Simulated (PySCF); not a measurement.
An unknown is described by computed data only.

Formula: C3HN3O.

* Polarisability: 53.4 au [PBE0/def2-SVPD]
* Dipole: 2.57 D [PBE0/def2-SVPD]
* Rotational structure: rotational constants A, B, C: 10.371, 2.117, 1.758 GHz [GFN2-xTB]
* UV, first state: lowest singlet excitation: 5.20 eV (239 nm, f = 0.004) [TDDFT PBE0/def2-SVPD]
* UV, strongest line: among the 6 lowest singlet transitions: S2 at 5.98 eV (207 nm, f = 0.261) [TDDFT PBE0/def2-SVPD]
* Triplet: lowest triplet excitation (Tamm–Dancoff): 3.91 eV [TDA PBE0/def2-SVPD]
* 13C NMR: chemical shifts (computed TMS as zero) by class: 163.5 (1 C), 161.9 (1 C), 112.8 (1 C) ppm [GIAO PBE0/pcSseg-1]
* 1H NMR: chemical shifts (computed TMS as zero) by class: 8.79 (1 H) ppm [GIAO PBE0/pcSseg-1]

The electronic properties come from PySCF, for the isolated species, density fitting. Levels stand in brackets. NMR shifts are as computed; neighbouring signals can stand in another order in a measured spectrum. Isolated species at its GFN2-xTB geometry, gas phase. NMR classes are plain means over equivalent atoms (diastereotopic ones count apart unless rotation or inversion swaps them), as if these changed places fast.

Question: What is the compound? Reason from the data.

Answer: Numbering: `[N:1]#[C:2][c:3]1[n:4][cH:5][n:6][o:7]1`. Its formula, C3HN3O, gives 5 degrees of unsaturation: 1 ring and 4 π bonds in the structure found (Kekulé form). 3 carbons fall into 3 classes; from least to most shielded: aromatic CH next to a ring nitrogen [C5] (163.5 ppm), substituted aromatic carbon [C3] (161.9 ppm), nitrile carbon [C2] (112.8 ppm). The one hydrogen (8.79 ppm): aromatic hydrogen. S1 is mainly HOMO−1→LUMO (weight 0.99); the largest Löwdin shares of the orbital it empties are 0.40 on a pyridine-type nitrogen, 0.36 on a pyridine-type nitrogen, 0.08 on the aromatic CH next to a ring nitrogen and 0.06 on the substituted aromatic carbon, of the orbital it fills 0.20 on the substituted aromatic carbon, 0.17 on the nitrile nitrogen, 0.16 on a pyridine-type nitrogen and 0.15 on the ring oxygen. The optimised geometry has point group Cs and is an asymmetric top. Structure: `n1cnc(C#N)o1`. The assignments are read from this structure; whether some other isomer fits the data as well wasn't checked.

Wall time of the runs with 8 atoms in the input: PBE0/pcSseg-1 NMR shielding, 9.8 s; TDDFT PBE0/def2-SVPD, 14 s. They ran on one thread of Arm Neoverse V2. The times give a sense of scale, and aren't a controlled comparison. The hosts were shared with other jobs.
